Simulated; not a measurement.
Reaction (substitution at a C–Ge bond): `[CH3][GeH2][CH]=[Se]` + H₂Te → `[Se]=C[TeH]` + `[CH3][GeH3]`

Calculated with an electronic-structure code (gas phase, PBE0-D4/def2-TZVP geometries, no zero-point term in ΔE). CBS: MP2 limit from def2 TZ/QZ plus the TZ coupled-cluster correction, frozen cores. DFT in def2-TZVPP. Elements past krypton have def2 core potentials. For Ge, Se, Te outer-core shells are correlated without core-valence functions, which leaves a few kJ/mol of doubt a bond. Scalar relativity is left out up to krypton. Each species was taken in one conformer, which may not be the lowest.

```json
{"species": "`[CH3][GeH2][CH]=[Se]`", "B2PLYP energy (Eh)": "-4557.55232"}
{"species": "H₂Te", "B2PLYP energy (Eh)": "-269.03126"}
{"species": "`[Se]=C[TeH]`", "B2PLYP energy (Eh)": "-2708.27283"}
{"species": "`[CH3][GeH3]`", "B2PLYP energy (Eh)": "-2118.31234"}
```

Q: Work out ΔE.

A: ΔE = (-2708.27283) + (-2118.31234) − (-4557.55232) − (-269.03126) = -0.00159 Eh = -0.04 eV. CCSD(T)/CBS gives +0.02 eV.

Largest T1 diagnostic among the species: 0.015.

In def2-TZVPP, CCSD(T) changes the Hartree–Fock value by −0.07 eV (the triples alone add −0.04 eV) and MP2 changes it by −0.15 eV. From PBE to PBE0 (25 % exact exchange), in def2-TZVPP and without D4, ΔE moves by +0.10 eV.

Wall times of runs on species here (3 to 10 atoms): PBE0-D4/def2-TZVPP single point (4 runs), 0.25 to 4.1 s each on 2 to 4 threads; PBE0-D4/def2-TZVP vibrational analysis (3 runs), 1.5 to 84 s each on 2 threads. They ran on Arm Neoverse V1 or Arm Neoverse V2 (where recorded). Some hosts were shared, and the program was a development build.
